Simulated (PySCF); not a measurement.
Simulated C 1s region for Cu(acnac)(C3H6), `CC1=CC(C)=[NH]->[Cu]2(<-[CH2]=[CH]->2C)[O]1`, binding energy against the vacuum level.

Every computed line was given a Gaussian of 0.4 eV full width at half maximum and an area set by the number of equivalent atoms; the highest printed point is 100. Computed, not measured: PySCF 2.14.0, delta-SCF UKS SCAN, pcX-2 on the ionised atom (unc-x2c-TZVPall on a metal), pcseg-1 elsewhere, spin-free X2C.

(binding energy (eV), intensity): (288.4, 0), (288.5, 2), (288.6, 6), (288.7, 17), (288.8, 34), (288.9, 47), (289.0, 46), (289.1, 32), (289.2, 16), (289.3, 6), (289.4, 4), (289.5, 9), (289.6, 23), (289.7, 41), (289.8, 55), (289.9, 64), (290.0, 76), (290.1, 92), (290.2, 100), (290.3, 89), (290.4, 76), (290.5, 79), (290.6, 95), (290.7, 98), (290.8, 78), (290.9, 53), (291.0, 47), (291.1, 58), (291.2, 72), (291.3, 77), (291.4, 68), (291.5, 49), (291.6, 27), (291.7, 11), (291.8, 3), (291.9, 1), (292.0, 0)

Q: Count the maxima, the lines and the sites behind this envelope.

A: The curve has 4 maxima (at 288.9, 290.2, 290.7 and 291.3 eV). Under it lie 8 lines from 8 inequivalent carbon sites. At this width some lines have no maximum of their own.

Q: Decompose the envelope and assign each component. Bonds: Cu1–O2, Cu1–N8, Cu1–C17, Cu1–C18, O2–C3, C3–C4, C3–C5, C5–C6, C6–C7, C6–N8, C17–C18, C18–C19. Hydrogens: H9, H10, H11 on C4; H12 on C5; H13, H14, H15 on C7; H16 on N8; H20, H21 on C17; H22 on C18; H23, H24, H25 on C19.

A: 
```tsv
position (eV)	relative area	line	atoms	environment
288.94	1	C 1s	C5	carbon bonded to 2 C and H
289.81	1	C 1s	C17	carbon bonded to C, Cu and 2 H
290.16	1	C 1s	C4	carbon bonded to C and 3 H
290.24	1	C 1s	C18	carbon bonded to 2 C, Cu and H
290.66	1	C 1s	C19	carbon bonded to C and 3 H
290.68	1	C 1s	C7	carbon bonded to C and 3 H
291.17	1	C 1s	C6	carbon bonded to 2 C and N
291.41	1	C 1s	C3	carbon bonded to 2 C and O
```

Q: What are the centre and the root-mean-square width of the whole band?

A: The area-weighted mean of the lines is 290.38 eV. Their own spread about it is 0.73 eV (rms) and each Gaussian has σ = 0.4/2.355 = 0.17 eV; the variances add, which gives 0.75 eV.

The listed C 1s values span 2.47 eV, from C5 (bonded to 2 C and H) to C3 (bonded to O and 2 C). The values 290.66 and 290.68 eV lie too close for their order to be trusted.

No satellites, vibrations or lifetime broadening are included. Spin contamination (⟨S²⟩ against 0.75 for a pure doublet) is marked for C 1s of C3 (0.94), which makes this value less certain. Isolated species at its PBE0-D3(BJ)/def2-SVP geometry, gas phase. Metal 2p energies of this one-determinant scheme are less reliable than its 1s energies.

Cost: the PySCF run behind this (25 atoms in its input) took 3.3 min (wall time) on 2 threads of Intel Xeon Platinum 8488C, with a peak memory of 1.5 GiB. The host was shared with other jobs, which can slow a run.
